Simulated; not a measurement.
`OC1=CB1` + H–F → `FC1=CB1` + H₂O  (substitution at a C–O bond)

Calculated with an electronic-structure code (gas phase, PBE0-D4/def2-TZVP geometries, no zero-point term in ΔE). CCSD(T)/CBS is the MP2 limit (def2-TZVPP, def2-QZVPP) plus CCSD(T) − MP2 in def2-TZVPP, frozen cores. This one scheme is used for every species. DFT in def2-TZVPP. B3LYP here is the variant with VWN-RPA as its local correlation; programs differ in this. Each species was taken in one conformer, which may not be the lowest.

`OC1=CB1`:

Cartesian coordinates in Å:
```
O -0.845 1.240 0.841
C -0.189 0.288 0.195
C -0.476 -0.788 -0.560
B 0.943 -0.495 -0.320
H -0.207 1.825 1.263
H -1.318 -1.334 -0.961
H 2.094 -0.736 -0.458
```

H–F:

Z-matrix (Å, degrees):
```
F
H 1 0.920
```

`FC1=CB1`:

Z-matrix (Å, degrees):
```
C
C 1 1.334
B 1 1.457 2 64.3
F 1 1.311 2 138.8 3 -180.0
H 2 1.081 1 143.1 3 180.0
H 3 1.181 1 155.7 2 -180.0
```

H₂O:

Z-matrix (Å, degrees):
```
O
H 1 0.960
H 1 0.960 2 105.1
```

```tsv
level	ΔE (kcal/mol)	difference from CCSD(T)/CBS
PBE-D4	9.0	0.0
revPBE-D4	9.2	0.2
BLYP-D4	8.0	-1.0
B97M-V	7.7	-1.3
r2SCAN0-D4	9.1	0.1
BHLYP-D4	8.5	-0.5
CAM-B3LYP-D4	8.2	-0.8
BLYP	7.3	-1.7
PBE0	9.1	0.1
B3LYP	7.9	-1.1
CAM-B3LYP	7.9	-1.1
LC-ωPBE	8.7	-0.3
RPA@PBE/def2-TZVPP	8.2	-0.8
MP2/def2-TZVPP	10.1	1.1
CCSD(T)/def2-TZVPP	9.0	0.0
MP2/def2-QZVPP	10.1	1.1
CCSD(T)/CBS	9.0	0
```

Largest T1 diagnostic among the species: 0.012.

In def2-TZVPP, CCSD(T) changes the Hartree–Fock value by +1.5 kcal/mol (the triples alone add +0.2 kcal/mol) and MP2 changes it by +2.7 kcal/mol. From BLYP to BHLYP (50 % exact exchange), in def2-TZVPP and without D4, ΔE moves by +0.9 kcal/mol.

CCSD(T)/CBS has its own doubt, a few kJ/mol and more with outer-core shells, so smaller differences from it don't rank the levels.

Wall-clock times of runs on species here (2 to 7 atoms): BLYP-D4/def2-TZVPP single point (4 runs), 0.15 to 1.6 s each; BHLYP-D4/def2-TZVPP single point (4 runs), 0.2 to 2 s each; CAM-B3LYP-D4/def2-TZVPP single point (4 runs), 0.2 to 2.1 s each; B97M-V/def2-TZVPP single point (4 runs), 0.45 to 6 s each; PBE0-D4/def2-TZVP relaxation (4 runs), 0.76 to 13 s each; PBE0-D4/def2-TZVP vibrational analysis (4 runs), 0.8 to 63 s each. They ran on 2 threads of AMD EPYC 9R45 or Arm Neoverse V1 (where recorded). Some hosts were shared, so the times are rough. The program was a development build.
